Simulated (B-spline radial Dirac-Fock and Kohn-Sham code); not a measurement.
## Compton profile of Bk⁵⁺

System: berkelium as Bk⁵⁺, configuration [Rn] 5f6, inside a Watson sphere of charge -5 and radius 3 Å (a model of the Madelung potential; inside it an electron's potential energy is raised by 24.0 eV).

The computed values come from a B-spline atomic structure program: the impulse approximation on Dirac-Fock orbitals of the configuration average with a finite nucleus. pz is in atomic units of momentum; subshell profiles are per electron, for a selection of subshells; open shells are spread over both j values by their weights.

```tsv
pz	J total	J 4f5/2	J 5p3/2	J 6p3/2
0	8.952	0.0427	0.155	0.360
0.14	8.928	0.0427	0.155	0.359
0.2	8.902	0.0427	0.155	0.359
0.28	8.852	0.0427	0.155	0.358
0.4	8.741	0.0427	0.155	0.353
0.56	8.518	0.0427	0.154	0.338
0.79	8.056	0.0427	0.153	0.295
1.1	7.277	0.0427	0.149	0.206
1.6	6.137	0.0427	0.135	0.0777
2.2	5.249	0.0427	0.105	0.0250
3.1	4.151	0.0426	0.0554	0.0207
4.4	2.853	0.0421	0.0173	0.00761
6.2	2.044	0.0391	0.0121	0.00224
8.8	1.409	0.0298	0.00625	0.00144
12	0.8675	0.0170	0.00151	0.000308
17	0.4637	0.00547	0.00115	0.000216
25	0.2094	0.000789	0.000218	4.23e-05
35	0.09443	8.26e-05	8.97e-05	1.64e-05
49	0.03888	5.56e-06	6.10e-05	1.13e-05
69	0.01517	< 1e-6	1.77e-05	3.27e-06
```

J(0) = 8.952. The 6p3/2 subshell gives the largest part, 16 %.

Mean momentum ⟨p⟩ by subshell (a.u.): 1s1/2 124, 2s1/2 43.9, 2p1/2 56.7, 2p3/2 44.0, 3s1/2 21.5, 3p1/2 25.6, 3p3/2 21.8, 3d3/2 26.2, 3d5/2 25.1, 4s1/2 11.6, 4p1/2 13.0, 4p3/2 11.5, 4d3/2 13.0, 4d5/2 12.5, 4f5/2 13.8, 4f7/2 13.6, 5s1/2 5.92, 5p1/2 6.39, 5p3/2 5.66, 5d3/2 5.81, 5d5/2 5.60, 5f5/2 4.80, 5f7/2 4.70, 6s1/2 2.65, 6p1/2 2.75, 6p3/2 2.38.
